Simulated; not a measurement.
Consider the isomerisation: `C[C@H]1[SiH2][C@@H]1Cl` → `C[Si@H]1C[C@H]1Cl`.

Computed with an electronic-structure code on PBE0-D4/def2-TZVP structures; ΔE is electronic, products minus reactants. CCSD(T)/CBS adds triple-zeta CCSD(T) − MP2 to the extrapolated MP2 energy (def2 sets, frozen cores). Functionals use def2-TZVPP. B3LYP here is the variant with VWN-RPA as its local correlation; programs differ in this.

`C[C@H]1[SiH2][C@@H]1Cl`:

Z-matrix (Å, degrees):
```
C
C 1 1.507
H 1 1.095 2 111.0
H 1 1.092 2 111.1 3 -120.3
H 1 1.093 2 111.5 3 120.0
Si 2 1.862 1 126.3 3 -151.8
C 2 1.531 1 118.3 3 -72.7
H 2 1.089 1 114.1 3 61.9
H 6 1.476 2 118.6 1 -147.4
H 6 1.479 2 120.4 1 6.0
Cl 7 1.762 2 118.1 1 123.5
H 7 1.086 2 114.3 1 -8.6
```

`C[Si@H]1C[C@H]1Cl`:

Z-matrix (Å, degrees):
```
C
Si 1 1.855
H 1 1.092 2 109.4
H 1 1.092 2 110.7 3 -119.3
H 1 1.092 2 111.3 3 120.1
C 2 1.851 1 119.7 3 -33.5
C 2 1.853 1 119.3 3 23.4
H 2 1.481 1 116.3 3 172.7
H 6 1.086 2 116.8 1 -2.0
H 6 1.085 2 123.1 1 -149.4
Cl 7 1.766 2 121.8 1 2.1
H 7 1.084 2 120.7 1 148.6
```

Task: Is it downhill or uphill in electronic energy at CCSD(T)/CBS, and by how much? (An estimate is asked.)

Result: the program gave: Downhill: ΔE = -45.9 kJ/mol.

Task: What do these levels give: PBE-D4, PBE0-D4, B3LYP-D4, ωB97X-V, r2SCAN, HF/def2-TZVPP, MP2/def2-TZVPP, CCSD(T)/def2-TZVPP, HF/def2-QZVPP, MP2/def2-QZVPP, SCS-MP2/def2-QZVPP, HF/CBS(def2)? (An estimate is asked.)

Result: Computed: PBE-D4 -45.4, PBE0-D4 -46.8, B3LYP-D4 -45.8, ωB97X-V -46.6, r2SCAN -49.2, HF/def2-TZVPP -45.0, MP2/def2-TZVPP -45.6, CCSD(T)/def2-TZVPP -44.4, HF/def2-QZVPP -45.0, MP2/def2-QZVPP -46.5, SCS-MP2/def2-QZVPP -44.3, HF/CBS(def2) -45.0 kJ/mol.

Largest T1 diagnostic among the species: 0.011.

Wall times of runs on species here (12 atoms): PBE-D4/def2-TZVPP single point (2 runs), 3.3 to 3.6 s each; PBE0-D4/def2-TZVPP single point (2 runs), 3.8 to 4.1 s each; wB97X-V/def2-TZVPP single point (2 runs), 9.5 to 10 s each; PBE0-D4/def2-TZVP relaxation (2 runs), 41 to 52 s each; CCSD(T)/def2-TZVPP single point (2 runs), 3.3 to 6.6 min each; PBE0-D4/def2-TZVP vibrational analysis, 11 min. They ran on 4 threads of Arm Neoverse V1 (where recorded). Some hosts were shared, and the program was a development build.
